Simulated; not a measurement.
Species: Am II. Configuration: [Rn] 5f7 7s1 (the NIST ground configuration). Method: scalar-relativistic Kohn-Sham, B86b exchange with PBE correlation, spin-polarised, spherical densities, point nucleus; open shells are filled with parallel spins first (spin-orbit coupling, left out, can overturn this in heavy ions); computed with a radial shooting solver on a logarithmic mesh with Libxc functionals.

Normalised radial functions P(r) = r R(r), r in bohr:

r	6d up
0.0005291	0.0000
0.0006209	0.0000
0.0007287	0.0000
0.0008551	0.0000
0.0009955	0.0000
0.001168	0.0000
0.001371	0.0000
0.001609	0.0000
0.001888	0.0000
0.002216	0.0001
0.002579	0.0001
0.003027	0.0001
0.003552	0.0002
0.004168	0.0003
0.004891	0.0005
0.00574	0.0007
0.006682	0.0011
0.007842	0.0017
0.009203	0.0025
0.0108	0.0037
0.01267	0.0055
0.01487	0.0081
0.01745	0.0118
0.02032	0.0166
0.02384	0.0235
0.02798	0.0327
0.03283	0.0444
0.03853	0.0588
0.04522	0.0754
0.05264	0.0922
0.06177	0.1086
0.07249	0.1203
0.08507	0.1226
0.09983	0.1103
0.1172	0.0794
0.1364	0.0323
0.16	-0.0317
0.1878	-0.0990
0.2204	-0.1521
0.2587	-0.1719
0.3035	-0.1440
0.3534	-0.0716
0.4147	0.0391
0.4866	0.1563
0.5711	0.2432
0.6701	0.2677
0.7864	0.2137
0.9229	0.0883
1.074	-0.0736
1.261	-0.2563
1.48	-0.4197
1.736	-0.5407
2.038	-0.6081
2.391	-0.6220
2.784	-0.5923
3.267	-0.5260
3.833	-0.4354
4.498	-0.3330
5.279	-0.2334
6.195	-0.1482
7.212	-0.0861
8.463	-0.0422
9.932	-0.0175
11.65	-0.0060

6d up (empty): eigenvalue -7.297 eV, 3 radial nodes at r = 0.148, 0.393, 1.01 bohr, <r> = 2.99 bohr, 90 % of the charge inside 4.65 bohr.

Run time: the run behind this took 0.32 s on one thread (processor not recorded).
